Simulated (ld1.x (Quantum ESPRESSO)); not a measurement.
Logarithmic derivatives: K, PAW

* Element: potassium (K)
* Generator: ld1.x (Quantum ESPRESSO) 7.5
* Type: PAW
* Functional: PBE
* Relativity: scalar-relativistic
* Frozen core: [Ne]
* Valence charge: 9
* Reference configuration: 3s2 3p6 4s0.75 4p0.25
* Partial waves: 3s (bound): rcut 2.10, rcutus 2.50 bohr; 4s (bound): rcut 2.10, rcutus 2.50 bohr; 3p (bound): rcut 2.70, rcutus 2.95 bohr; 4p (bound): rcut 2.70, rcutus 2.95 bohr; 3d channel at 0.05 Ry: rcut 2.20, rcutus 2.95 bohr; 3d channel at 1.85 Ry: rcut 2.20, rcutus 2.95 bohr
* Local potential: all-electron potential smoothed inside 1.95 bohr (lloc = -1)
* Core correction: a·sin(br)/r model core, default radius (core density twice the valence density)
* Augmentation charge: BESSEL, radius 2.05 bohr

The phase is arctan(r·u′/u) with u = r·R(r), unwrapped; energies in Ry, scanned from -5 to 5 Ry. A pole is an energy at which the radial function vanishes at the test radius. The pseudo phase is shifted by a multiple of π to meet the all-electron one at the reference energy, and phase errors are pseudo minus all-electron; the curves can meet again beyond the range given. Levels narrower than the energy grid can be missing from the lists of poles.

Problem. For each channel, where are the poles, and over which energies does the pseudopotential scatter like the atom?

Solution.

```csv
channel,radius (bohr),reference energy (Ry),"poles, all-electron","poles, pseudo",unbroken range about the reference energy with phases within 0.05 rad,phase error 1 Ry above the reference energy (rad)
s,3.20,-0.18,"-2.60, 1.85","-2.60, 1.88",below 3.6,+0.002
p,3.20,-0.07,"-1.34, 2.55","-1.33, 0.17",-0.1 to 0.0,-0.979
d,3.20,0.05,"0.53, 3.63","0.53, 3.54",below 4.8,-0.003
```

The ghost test of this file was not conclusive. Its overlap operator is not positive definite in a basis up to 400 Ry (lowest eigenvalue s -0.04, p -104.56), so the file is unfit for use: the generalised eigenproblem breaks down once the basis is large enough, and its test numbers describe a broken file.

Phases in the p channel:

| E (Ry) | all-electron | pseudo |
| --- | --- | --- |
| -5.00 | 1.425 | 1.433 |
| -4.74 | 1.421 | 1.429 |
| -4.48 | 1.416 | 1.425 |
| -4.22 | 1.411 | 1.421 |
| -3.96 | 1.405 | 1.417 |
| -3.70 | 1.398 | 1.411 |
| -3.44 | 1.391 | 1.406 |
| -3.18 | 1.382 | 1.399 |
| -2.92 | 1.371 | 1.392 |
| -2.66 | 1.358 | 1.383 |
| -2.40 | 1.341 | 1.371 |
| -2.14 | 1.318 | 1.353 |
| -1.88 | 1.276 | 1.322 |
| -1.62 | 1.136 | 1.212 |
| -1.36 | -1.528 | -1.516 |
| -1.10 | -1.762 | -1.713 |
| -0.84 | -1.830 | -1.758 |
| -0.58 | -1.889 | -1.792 |
| -0.32 | -1.962 | -1.836 |
| -0.06 | -2.071 | -2.076 |
| 0.20 | -2.267 | -4.757 |
| 0.46 | -2.688 | -4.893 |
| 0.72 | -3.468 | -4.939 |
| 0.98 | -4.074 | -4.973 |
| 1.24 | -4.351 | -5.007 |
| 1.50 | -4.492 | -5.043 |
| 1.76 | -4.576 | -5.087 |
| 2.02 | -4.633 | -5.140 |
| 2.28 | -4.676 | -5.208 |
| 2.54 | -4.711 | -5.301 |
| 2.80 | -4.741 | -5.431 |
| 3.06 | -4.770 | -5.620 |
| 3.32 | -4.800 | -5.894 |
| 3.58 | -4.832 | -6.257 |
| 3.84 | -4.870 | -6.639 |
| 4.10 | -4.919 | -6.949 |
| 4.36 | -4.990 | -7.166 |
| 4.62 | -5.110 | -7.314 |
| 4.88 | -5.356 | -7.417 |

The calculation behind this took 1.1 s (wall time) on one thread (processor not recorded).
